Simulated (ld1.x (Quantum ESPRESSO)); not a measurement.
## Pseudopotential generation for dysprosium: TM, PBE, scalar-relativistic.

* Element: Dy (Z = 66)
* Generator: ld1.x (Quantum ESPRESSO) 7.5
* Type: norm-conserving Troullier–Martins (Kleinman–Bylander form)
* Functional: PBE
* Relativity: scalar-relativistic
* Frozen core: [Kr]
* Valence charge: 30
* Reference configuration: 4d10 4f10 5s2 5p6 5d0 6s2 6p0
* Partial waves: 5s (bound): rc 1.30 bohr; 5p (bound): rc 2.50 bohr; 4d (bound): rc 0.70 bohr; 4f (bound): rc 0.70 bohr
* Local potential: all-electron potential smoothed inside 2.50 bohr (lloc = -1)
* Core correction: none

Occupied shells without a wave of their own: 6s. They enter only through the test configuration that unscreens the potential.

**Question.** Does this generation succeed?

**Answer.** No. ld1.x (Quantum ESPRESSO) 7.5 stopped with "run_pseudo: Errors in PS-KS equation": the pseudo-atom solver did not find the valence states with the expected number of nodes, which is the usual sign of a ghost state. Before that it printed "Warning: n=3, l=2 expected 0 nodes, found 1".

Run time: the run behind this lasted 1.4 s of wall time on one thread (processor not recorded).
